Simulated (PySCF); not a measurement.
C6H17Si2Te, charge +1, singlet, geometry from GFN2-xTB (a state made from the parent by changing its charge) (all electrons, no relativity). Base run: CAMB3LYP/STO-3G (PySCF).

Geometry (Å):
```xyz
26

C     -1.2325    -1.4328     0.2417
Si    -2.2780    -0.0765    -0.5012
C     -3.7145     0.5927     0.5252
C     -2.1444     0.3440    -2.3395
Te    -0.0580     0.3081     0.9398
Si     2.1021    -0.2121    -0.4865
C      3.2101     1.2829    -0.1070
C      2.7257    -1.8619     0.2304
C      1.6103    -0.3365    -2.3260
H     -1.6336    -1.9965     1.0709
H     -0.6686    -2.0700    -0.4222
H     -4.6400     0.0841     0.2679
H     -3.8664     1.6551     0.3481
H     -3.5419     0.4509     1.5897
H     -3.0544     0.0455    -2.8525
H     -1.3136    -0.1658    -2.8180
H     -2.0213     1.4133    -2.4929
H      3.3699     1.3978     0.9617
H      4.1841     1.1657    -0.5719
H      2.7803     2.2091    -0.4789
H      2.9287    -1.7753     1.2950
H      3.6470    -2.1707    -0.2548
H      2.0041    -2.6639     0.0972
H      0.9386    -1.1689    -2.5170
H      1.1411     0.5758    -2.6838
H      2.4974    -0.4998    -2.9300
```
Charge +1, spin multiplicity 1.
All else is at PySCF's defaults.
Base energy -7357.53442 Eh.

The base run was repeated with changes; each row names its change, and settings that it needs were set with it.

```json
[
 {"change": "base", "ΔE vs base (kcal/mol)": "0.000", "<S^2>": "0.000", "SCF cycles": "10"},
 {"change": "reference = unrestricted", "ΔE vs base (kcal/mol)": "0.000", "<S^2>": "0.000", "SCF cycles": "12"},
 {"change": "charge = 2; multiplicity = 2", "ΔE vs base (kcal/mol)": "268.1", "<S^2>": "0.753", "SCF cycles": "18"},
 {"change": "charge = 1; multiplicity = 3", "ΔE vs base (kcal/mol)": "[?]", "<S^2>": "[?]", "SCF cycles": "18"},
 {"change": "charge = 2; multiplicity = 2; reference = restricted open-shell", "ΔE vs base (kcal/mol)": "268.3", "<S^2>": "0.750", "SCF cycles": "13"},
 {"change": "charge = 1; multiplicity = 3; reference = restricted open-shell", "ΔE vs base (kcal/mol)": "113.7", "<S^2>": "2.000", "SCF cycles": "16"}
]
```

**Question.** Fill in the missing entries.

**Answer.** 
- charge = 1; multiplicity = 3, ΔE vs base (kcal/mol): 113.0
- charge = 1; multiplicity = 3, <S^2>: 2.007

Open shells are given as the SCF converged; they aren't shown to be the lowest states, and a large step between rows can be another state.

All states are at the same geometry, so the differences are vertical. Another spin state of an ion may lie lower. Anions depend strongly on diffuse functions, and one that lies above the neutral species isn't bound at this level. A row whose <S^2> is well above S(S+1) is a mixture of spin states.
